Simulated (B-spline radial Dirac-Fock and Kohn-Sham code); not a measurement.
# Scattering functions of Bk

System: neutral berkelium in the configuration [Rn] 5f11 (an excited configuration).

The computed values come from a radial B-spline solver: Dirac-Fock orbitals of the configuration average with a finite nucleus. f₀ is the Fourier transform of the spherical electron density, S the Waller-Hartree incoherent function, and s = sin θ/λ. The electron scattering factor follows from the Mott-Bethe formula f_e = 0.023934 Å⁻¹·(Z − f₀)/s².

```csv
s (Å⁻¹),f₀,S,f_e (Å)
0,97.000,0.000,–
0.05,95.505,2.040,14.317
0.1,92.125,5.662,11.668
0.15,87.646,9.304,9.950
0.2,82.691,12.485,8.562
0.25,77.740,15.311,7.376
0.3,73.072,17.982,6.363
0.35,68.808,20.563,5.508
0.4,64.962,23.033,4.792
0.45,61.501,25.370,4.196
0.5,58.373,27.579,3.698
0.6,52.922,31.687,2.930
0.7,48.306,35.455,2.378
0.8,44.343,38.925,1.969
0.9,40.907,42.138,1.657
1,37.897,45.123,1.415
1.1,35.222,47.875,1.222
1.2,32.806,50.371,1.067
1.4,28.549,54.594,0.836
1.6,24.895,58.011,0.674
1.8,21.812,60.945,0.555
2,19.306,63.598,0.465
2.5,15.239,69.449,0.313
3,13.016,74.283,0.223
3.5,11.324,78.028,0.167
4,9.728,80.849,0.131
5,7.096,84.798,0.086
6,5.573,87.522,0.061
```

f₀ starts at the number of electrons, 97, and has fallen to half at s ≈ 0.70 Å⁻¹. The sum of ⟨r²⟩ over the electrons is 97.47 bohr². It fixes the forward electron scattering factor, f_e(0) = (a₀/3)Σ⟨r²⟩ = 17.193 Å.
